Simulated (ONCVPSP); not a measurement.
**Configuration tests for fermium (Fm) (ONCV)**

```json
{
 "Element": "fermium (Fm)",
 "Generator": "ONCVPSP 4.0.1",
 "Type": "optimised norm-conserving Vanderbilt (ONCV)",
 "Functional": "revPBE",
 "Relativity": "scalar-relativistic",
 "Frozen core": "[Xe] 4f14 5d10",
 "Valence charge": "22",
 "Reference configuration": "5f12 6s2 6p6 7s2",
 "Partial waves": "6s+7s: rc 2.30 bohr, ncon 3, nbas 7, qcut 4.6 1/bohr, 2 projectors; 6p: rc 2.30 bohr, ncon 4, nbas 8, qcut 5.5 1/bohr, 1 projector; d scattering state at 0.03 Ha: rc 2.45 bohr, ncon 4, nbas 8, qcut 3.5 1/bohr, 2 projectors, debl 2.2 Ha; 5f: rc 1.60 bohr, ncon 3, nbas 8, qcut 8.6 1/bohr, local",
 "Local potential": "the f channel",
 "Core correction": "Teter function, fcfact 2, rcfact 1.45"
}
```

In the d channel the program set the typed energies aside and used 0.050, 2.250 Ha.

Energies are relative to the spin-unpolarised reference configuration 5f12 6s2 6p6 7s2; without spin polarisation the order of configurations can differ from experiment.

```tsv
valence configuration	charge	ΔE all-electron (eV)	error AE − PS (meV)
5f12 6s2 6p6 7s1	+1	6.625	-4.9
5f12 6s2 6p6 7s0	+2	19.113	-14
5f12 6s1 6p6 7s2	+1	65.837	-259
```

Task: What are ΔE and the potential's error for 5f11 6s2 6p6 7s0?

Result: ΔE = 46.213 eV all-electron; the error (AE − PS) is +125 meV.

Levels in the configuration 5f11 6s2 6p6 7s0:

```tsv
level	all-electron (eV)	pseudo (eV)
5f	-34.777	-34.507
6s	-89.487	-89.596
6p	-52.996	-53.085
```

Note: ghosts flagged at negative energy: p at -12.9 eV; GHOST(+) flagged for s at 61.1 eV, d at 97.7 eV. A true bound ghost makes a file unfit for plane-wave use.

Run time: the ONCVPSP run behind this took 10 s of wall time on one thread (processor not recorded).
